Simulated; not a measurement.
Values are calculated unless marked as measured or tabulated.
Valence configurations of Pu III (all share [Rn]). Level of theory: scalar-relativistic Kohn-Sham, PBEsol, spin-polarised, spherical densities, point nucleus; open shells are filled with parallel spins first (spin-orbit coupling, left out, can overturn this in heavy ions) (a radial shooting solver on a logarithmic mesh with Libxc functionals). Energies are relative to 5f6; eigenvalues in eV for spin up.

[
 {"valence": "5f6", "E (eV)": "0.000", "moment (Bohr magnetons)": "6", "e(5f)": "-16.317", "e(6d)": "-", "e(7p)": "-", "e(7s)": "-"},
 {"valence": "5f5.5 7s0.5", "E (eV)": "1.163", "moment (Bohr magnetons)": "6", "e(5f)": "-18.772", "e(6d)": "-", "e(7p)": "-", "e(7s)": "-15.766"},
 {"valence": "5f5 7p1", "E (eV)": "8.538", "moment (Bohr magnetons)": "6", "e(5f)": "-22.690", "e(6d)": "-", "e(7p)": "-12.109", "e(7s)": "-"},
 {"valence": "5f3.5 7s0.5 7p2", "E (eV)": "26.811", "moment (Bohr magnetons)": "6", "e(5f)": "-32.213", "e(6d)": "-", "e(7p)": "-14.434", "e(7s)": "-20.792"},
 {"valence": "5f5 7s1", "E (eV)": "3.078", "moment (Bohr magnetons)": "6", "e(5f)": "-21.340", "e(6d)": "-", "e(7p)": "-", "e(7s)": "-16.771"},
 {"valence": "5f5 6d1", "E (eV)": "3.766", "moment (Bohr magnetons)": "6", "e(5f)": "-19.736", "e(6d)": "-15.024", "e(7p)": "-", "e(7s)": "-"},
 {"valence": "5f4.5 7p1.5", "E (eV)": "14.438", "moment (Bohr magnetons)": "6", "e(5f)": "-26.003", "e(6d)": "-", "e(7p)": "-13.066", "e(7s)": "-"},
 {"valence": "5f4 6d1 7s1", "E (eV)": "9.442", "moment (Bohr magnetons)": "6", "e(5f)": "-25.046", "e(6d)": "-17.596", "e(7p)": "-", "e(7s)": "-17.679"},
 {"valence": "5f4 7s2", "E (eV)": "10.640", "moment (Bohr magnetons)": "4", "e(5f)": "-26.787", "e(6d)": "-", "e(7p)": "-", "e(7s)": "-18.029"},
 {"valence": "5f4 6d1 7p1", "E (eV)": "15.317", "moment (Bohr magnetons)": "6", "e(5f)": "-26.397", "e(6d)": "-18.557", "e(7p)": "-12.589", "e(7s)": "-"}
]

NIST lists [Rn] 5f6 as the ground configuration; this level of theory agrees among the configurations tried. The energies are those of spherical high-spin densities, not of single terms.

Time and hardware: 10 timed runs behind this needed 0.47 to 0.51 s of wall time each (median 0.49 s), on one thread (processor not recorded).
